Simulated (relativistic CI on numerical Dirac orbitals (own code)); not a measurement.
## Slater and spin-orbit integrals, Lv78+

Computed by Dirac-Coulomb-Breit CI, separate exchange-only KLI orbitals for each configuration, model QED, unscaled Slater integrals (own radial code, finite nucleus).

Slater integrals F^k, G^k are unscaled and averaged over j, outside the closed core [Ar] 3d10; ζ comes from projecting the Hamiltonian with its Breit term on Σ l·s of the shell.

- 4s²4p⁶4d²: F^2(4d,4d) = 445770, F^4(4d,4d) = 303520, ζ(4d) = 621820 cm⁻¹; <r>(4d) = 0.2211, <r^2>(4d) = 0.05617 (bohr units).
- 4s²4p⁶4d4f: ζ(4d) = 621370, F^2(4d,4f) = 452820, F^4(4d,4f) = 292160, G^1(4d,4f) = 420320, G^3(4d,4f) = 302100, G^5(4d,4f) = 225790, ζ(4f) = 142850 cm⁻¹; <r>(4d) = 0.2213, <r^2>(4d) = 0.05623, <r>(4f) = 0.201, <r^2>(4f) = 0.0454 (bohr units).
- 4s²4p⁵4d³: ζ(4p) = 6.1332e+06, F^2(4d,4d) = 445770, F^4(4d,4d) = 303520, F^2(4p,4d) = 444050, G^1(4p,4d) = 537230, G^3(4p,4d) = 344320, ζ(4d) = 621140 cm⁻¹; <r>(4p) = 0.2177, <r^2>(4p) = 0.05432, <r>(4d) = 0.2211, <r^2>(4d) = 0.05616 (bohr units).

Q: Give the Racah parameters of the d shell in 4s²4p⁶4d².

A: B = F²/49 − 5F⁴/441 = 5656 cm⁻¹ and C = 35F⁴/441 = 24089 cm⁻¹.

Averages of the first 10 configurations, taken without configuration mixing, which lowers the lowest level and can move excited configurations by several eV; other configurations of the list can lie among them:

```tsv
Configuration	Parity	States	Average energy above the lowest level (eV)
4s²4p⁶4d²	even	45	239.1
4s²4p⁶4d4f	odd	140	732.5
4s²4p⁵4d³	odd	720	1072.6
4s²4p⁵4d²4f	even	3780	1561.6
4s4p⁶4d³	even	240	2084.2
4s4p⁶4d²4f	odd	1260	2573.1
4s²4p⁶4f5s	odd	28	2311.0
4s²4p⁶4d5s	even	20	1818.9
4s²4p⁶4d5p	odd	60	2277.2
4s²4p⁶4f²	even	91	1231.5
```

Time and hardware: the run behind this took 1.1 s of wall time on one thread of Intel Xeon 6975P-C (Granite Rapids). The host was shared with other jobs, which can slow a run.
